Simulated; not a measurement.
Geometry (Å), basis def2-TZVPD:
```xyz
2

La     0.00000     0.00000    -0.23656
O      0.00000     0.00000     1.68548
```

Output of a run of the program:

```
WARN dft: RAYON_NUM_THREADS=1 ignored (pool sized by the plan → 1); use --threads N
Functional definition: SVWN5
integrals: 0.02 GiB planned
520 factors; their error is unknown
mean field: 0.17 GiB planned
mean field evaluation 1: about -2882.6624 eV, gradient 7.0e1 eV
mean field evaluation 2: about -2836.4166 eV, gradient 1.6e2 eV
mean field evaluation 4: about -2892.2089 eV, gradient 6.4e0 eV
mean field evaluation 8: about -2892.3117 eV, gradient 4.7e-2 eV
mean field evaluation 16: about -2892.3117 eV, gradient 3.1e-5 eV
mean field evaluation 32: about -2889.1347 eV, gradient 2.8e-2 eV
mean field -2892.31168573 eV, -106.2904939714 hartree, gradient 3.0e-5 eV, S^2 0.000000; 4 other end points of the search recorded, 0 dependent functions left out
reference -2892.31171195 eV, -106.2904949347 hartree; 10, 10 occupied and 73, 73 virtual orbitals, 520 factors
Total energy: -2892.31171195 eV, -106.2904949347 hartree
```

Q: Write an input that produces this run.

A: Several could match; the one computed here: 
Input:
```yaml
crystal:
  periodic: [false, false, false]
  atoms:
    - {symbol: La, position_ang: [-0.00000000, -0.00000000, -0.23655829]}
    - {symbol: O, position_ang: [0.00000000, 0.00000000, 1.68547780]}
basis:
  gaussian:
    orbitals: def2-TZVPD
hamiltonian:
  xc: {name: SVWN5}
total_charge: -1
```
